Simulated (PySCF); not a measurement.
Constitutional and geometric isomers with formula CH8N2Si. Isolated molecules, 0 K electronic values unless said otherwise. One relaxed conformer stands for each flexible species; it need not be the lowest. Strings in code marks are SMILES.

The S1 excitation (TDA) from two functionals at the same geometries (B3LYP-D3(BJ)/def2-TZVP), both in PySCF: PBE-D3(BJ)/def2-TZVP and B3LYP-D3(BJ)/def2-TZVP. B3LYP has the VWN-RPA correlation part, as in Gaussian. Excitations are Tamm–Dancoff values on a coarser integration grid. The basis has no diffuse functions, so Rydberg states are missing or too high.

```json
[
 {"species": "`NC([SiH3])N`", "PBE-D3(BJ)/def2-TZVP (eV)": "5.26"},
 {"species": "`NC[SiH2]N`", "PBE-D3(BJ)/def2-TZVP (eV)": "4.74"},
 {"species": "`C(N[SiH3])N`", "PBE-D3(BJ)/def2-TZVP (eV)": "5.13"}
]
```

What does B3LYP-D3(BJ)/def2-TZVP give for each?


- `NC([SiH3])N`: 5.87
- `NC[SiH2]N`: 5.49
- `C(N[SiH3])N`: 5.68
Over these rows, drawn at random from the members with no instability flagged (it was tested for open shells, ions and some series alone), PBE minus B3LYP-D3(BJ): mean -0.63 eV, from -0.74 eV to -0.55 eV.
